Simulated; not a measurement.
Reaction (formal exchange of groups at the Si–O bond): `CC[Si](O)(O)OC` + `NCN` → `CC[SiH](O)O` + `COC(N)N`

Computed with an electronic-structure code on PBE0-D4/def2-TZVP structures; ΔE is electronic, products minus reactants. CCSD(T)/CBS is the MP2 limit (def2-TZVPP, def2-QZVPP) plus CCSD(T) − MP2 in def2-TZVPP, frozen cores. DFT in def2-TZVPP. B3LYP here is the variant with VWN-RPA as its local correlation; programs differ in this. One conformer a species, not always the lowest.

```json
{"level": "PBE-D4", "ΔE (kJ/mol)": "132.0", "difference from CCSD(T)/CBS": "-12.1"}
{"level": "r2SCAN-D4", "ΔE (kJ/mol)": "139.9", "difference from CCSD(T)/CBS": "-4.2"}
{"level": "PBE0-D4", "ΔE (kJ/mol)": "137.4", "difference from CCSD(T)/CBS": "-6.7"}
{"level": "PBE", "ΔE (kJ/mol)": "129.2", "difference from CCSD(T)/CBS": "-14.9"}
{"level": "r2SCAN", "ΔE (kJ/mol)": "138.9", "difference from CCSD(T)/CBS": "-5.2"}
{"level": "PBE0", "ΔE (kJ/mol)": "134.7", "difference from CCSD(T)/CBS": "-9.4"}
{"level": "B3LYP", "ΔE (kJ/mol)": "139.7", "difference from CCSD(T)/CBS": "-4.4"}
{"level": "HF/def2-TZVPP", "ΔE (kJ/mol)": "147.1", "difference from CCSD(T)/CBS": "3.0"}
{"level": "SCS-MP2/def2-TZVPP", "ΔE (kJ/mol)": "142.8", "difference from CCSD(T)/CBS": "-1.3"}
{"level": "HF/CBS(def2)", "ΔE (kJ/mol)": "149.0", "difference from CCSD(T)/CBS": "4.9"}
{"level": "CCSD(T)/CBS", "ΔE (kJ/mol)": "144.1", "difference from CCSD(T)/CBS": "0"}
```

Largest T1 diagnostic among the species: 0.011.

The D4 term adds +4.3 kJ/mol with B3LYP and +2.7 kJ/mol with PBE0; it sums over pairs of atoms, weighted by their polarisabilities, and B3LYP, whose exchange is more repulsive, gets the larger term. In def2-TZVPP, CCSD(T) changes the Hartree–Fock value by −6.7 kJ/mol (the triples alone add −2.5 kJ/mol) and MP2 changes it by −3.1 kJ/mol.

CCSD(T)/CBS has its own doubt, a few kJ/mol and more with outer-core shells, so smaller differences from it don't rank the levels.

Wall times of runs on species here (9 to 17 atoms): PBE-D4/def2-TZVPP single point (4 runs), 1.8 to 2.9 s each on 2 to 4 threads, plus one NVIDIA H100 GPU for one of the runs; PBE0-D4/def2-TZVP vibrational analysis (2 runs), 65 s to 3.3 min each on 2 to 4 threads. They ran on Arm Neoverse V1 or Intel Xeon Platinum 8488C (where recorded). Some hosts and some GPUs were shared, so the times are rough. The program was a development build.
